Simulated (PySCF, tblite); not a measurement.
Isomers of C3H8O3SSi. Method: GFN2-xTB as coded in tblite; computed harmonic values from a numerical Hessian at the method's own geometry, unscaled. This tight-binding method is rough: wavenumbers can miss measured ones by several per cent, in bad cases by 10 to 20. Modes of hydrogen on silicon can be 10 to 20 % off. One conformer each.

Electronic energies: PBE0-D3(BJ)/def2-SVP at its own geometries (PySCF, gas phase).

| SMILES | electronic energy, lowest = 0 (kcal/mol) |
| --- | --- |
| CS(=O)(=O)/C=C\O[SiH3] | 36.7 |
| C[S@@](=O)CC(=O)O[SiH3] | 0.0 |
| O=S(=O)(O)C1C[SiH2]C1 | 39.4 |

**Question.** How do GFN2-xTB zero-point energies change the relative energies?

**Answer.** 
```tsv
SMILES	ZPE (kcal/mol)	of it from modes above 1550 cm⁻¹	electronic (kcal/mol)	with ZPE, lowest = 0 (kcal/mol)	lowest mode (cm⁻¹)	rings
C[S@@](=O)CC(=O)O[SiH3]	66.4	34.2	0.0	0.0	12	0
CS(=O)(=O)/C=C\O[SiH3]	66.3	34.2	36.7	36.6	53	0
O=S(=O)(O)C1C[SiH2]C1	69.1	33.2	39.4	42.2	73	1
```

The zero-point energies span 2.8 kcal/mol, from `CS(=O)(=O)/C=C\O[SiH3]` to `O=S(=O)(O)C1C[SiH2]C1`. The order is unchanged.

**Question.** And how do the electronic energies of GFN2-xTB itself compare?

**Answer.** `C[S@@](=O)CC(=O)O[SiH3]` 0.0; `CS(=O)(=O)/C=C\O[SiH3]` 26.2; `O=S(=O)(O)C1C[SiH2]C1` 33.3 kcal/mol, lowest = 0. Against the energies above, taken from the same isomer `C[S@@](=O)CC(=O)O[SiH3]`, the largest difference is 10.5 kcal/mol. The two levels were optimised apart and needn't hold the same conformer.

Wall time of the runs with 16 atoms in the input: PBE0-D3(BJ)/def2-SVP geometry optimisation in PySCF (3 runs), 3 to 9.4 min each. They ran on one thread of Arm Neoverse N1 or Arm Neoverse V2. The times give a sense of scale. The hosts were shared with other jobs, which can slow a run.
